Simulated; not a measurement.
Species: Hs4+. Configuration: [Rn] 5f14 6d4. All-electron calculation, scalar-relativistic Kohn-Sham, AM05, spin-polarised, spherical densities, point nucleus; open shells are filled with parallel spins first (spin-orbit coupling, left out, can overturn this in heavy ions). Program: a radial shooting solver on a logarithmic mesh with Libxc functionals.

Local quantities along the radius. ELF = 1/(1 + alpha^2) is the electron localisation function; alpha = (tau - tau_W)/tau_unif compares the Pauli kinetic energy density with that of the uniform gas (summed over spins). tau is taken from the large components.

```
   r/bohr * ELF (the largest magnitude, 1, reaches the edge; | marks zero)
0.0009754 |                                                      *
 0.001322 |                                                      *
 0.001777 |                                                      *
 0.002409 |                                                      *
 0.003239 |                                                      *
 0.004354 |                                                     *
 0.005901 |                                                   *
 0.007934 |                                            *
  0.01067 |                           *
  0.01446 |                 *
  0.01944 |                         *
  0.02613 |                                      *
  0.03541 |                                       *
  0.04761 |                          *
  0.06453 |                   *
  0.08676 |                                  *
   0.1166 |                                 *
   0.1581 |                 *
   0.2125 |                                 *
   0.2858 |                                   *
   0.3873 |               *
   0.5207 |                                *
      0.7 |                               *
   0.9487 |                        *
    1.276 |                             *
    1.729 |                          *
    2.324 |              *
    3.125 |  *
    4.235 *
    5.694 *
```

On this mesh the ELF has minima near r = 0.014, 0.055, 0.16, 0.39, 0.95 bohr, which separate the shells, and maxima near 0.030 (0.75), 0.10 (0.70), 0.25 (0.71), 0.61 (0.64), 1.5 (0.55).

Time and hardware: the run behind this needed 0.41 s of wall time on one thread of Intel Xeon Platinum 8375C. The host was shared, so the time is rough.
